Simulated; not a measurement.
The same group exchange along the group B, Al, Ga, In.

Program: an electronic-structure code. Geometries: PBE0-D4/def2-TZVP. ΔE: electronic, gas phase. CCSD(T)/CBS is the MP2 limit (def2-TZVPP, def2-QZVPP) plus CCSD(T) − MP2 in def2-TZVPP, frozen cores. Functionals use def2-TZVPP. Elements past krypton have def2 core potentials. For Ga, Ge, In outer-core shells are correlated without core-valence functions, which leaves a few kJ/mol of doubt a bond. Scalar relativity is left out up to krypton. One conformer a species, not always the lowest.

```json
{"reaction": "`BN(C)CC` + `[F][GeH3]` → `[BH2][GeH2][F]` + `CCNC`", "r2SCAN-D4 (kcal/mol)": "40.3", "CCSD(T)/CBS(def2) (kcal/mol)": "39.6"}
{"reaction": "`CC[N](C)[AlH2]` + `[F][GeH3]` → `[F][GeH2][AlH2]` + `CCNC`", "r2SCAN-D4 (kcal/mol)": "17.2", "CCSD(T)/CBS(def2) (kcal/mol)": "17.2"}
{"reaction": "`CC[N](C)[GaH2]` + `[F][GeH3]` → `[F][GeH2][GaH2]` + `CCNC`", "r2SCAN-D4 (kcal/mol)": "4.8", "CCSD(T)/CBS(def2) (kcal/mol)": "6.5"}
{"reaction": "`CC[N](C)[InH2]` + `[F][GeH3]` → `[F][GeH2][InH2]` + `CCNC`", "r2SCAN-D4 (kcal/mol)": "-7.0", "CCSD(T)/CBS(def2) (kcal/mol)": "-4.6"}
```

Largest T1 diagnostic: 0.016, for `CC[N](C)[InH2]`.

Wall times of runs on species here: CCSD(T)/def2-TZVPP single point (10 runs), 3.3 s to 14 min each. They ran on 2 to 8 threads of various AMD EPYC, Arm Neoverse and Intel Xeon processors (where recorded), plus one NVIDIA H100 GPU for one of the runs. Some shared hosts and GPUs; development build.
